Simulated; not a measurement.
Reactions of CH$_{6}$F$_{2}$Si$_{2}$, SMILES `FC[SiH2][SiH2]F`.

Calculated with an electronic-structure code (gas phase, PBE0-D4/def2-TZVP geometries, no zero-point term in ΔE). CCSD(T)/CBS adds triple-zeta CCSD(T) − MP2 to the extrapolated MP2 energy (def2 sets, frozen cores). This one scheme is used for every species. def2 core potentials past Kr. For Se, Sn outer-core shells are correlated without core-valence functions, which leaves a few kJ/mol of doubt a bond. Scalar relativity is left out up to krypton. Each species was taken in one conformer, which may not be the lowest.

(1) Order these by ΔE at CCSD(T)/CBS, lowest first. (Estimate.)
A. `FC[SiH2][SiH2]F` + `CO[SiH2]S` → `CO[SiH2]S[SiH2]F` + `FC[SiH3]`
B. `FC[SiH2][SiH2]F` + `N[SiH3]` → `F[SiH2]N[SiH3]` + `FC[SiH3]`
C. `FC[SiH2][SiH2]F` + H–F → `F[SiH2][SiH2]F` + `CF`
D. `FC[SiH2][SiH2]F` + `F[SiH](F)S` → `F[SiH2][SiH2]F` + `FC[SiH](F)S`
E. `FC[SiH2][SiH2]F` + `C[SiH](O)O` → `O[SiH2][SiH2]CF` + `C[SiH](O)F`
F. `FC[SiH2][SiH2]F` + `C[SiH2]S[SiH3]` → `C[SiH2][SiH2][SiH2]F` + `FCS[SiH3]`
G. `FC[SiH2][SiH2]F` + `OC[SeH]` → `F[SiH2]OC[SeH]` + `FC[SiH3]`
H. `FC[SiH2][SiH2]F` + `[OH][SnH3]` → `FC[O][SnH3]` + `F[SiH2][SiH3]`

Largest T1 diagnostic: 0.014, for `[OH][SnH3]`.

Answers

(1) C (-137.2 kJ/mol), G (-120.7 kJ/mol), B (-91.9 kJ/mol), A (-82.2 kJ/mol), E (-0.4 kJ/mol), H (+12.3 kJ/mol), D (+25.6 kJ/mol), F (+81.7 kJ/mol).

Wall-clock times of runs on species here: PBE0-D4/def2-TZVP vibrational analysis (18 runs), 1.2 s to 3.8 min each. They ran on 2 to 4 threads of various AMD EPYC, Arm Neoverse and Intel Xeon processors (where recorded), plus one NVIDIA H100 GPU for 2 of the runs. Some shared hosts and GPUs; development build.
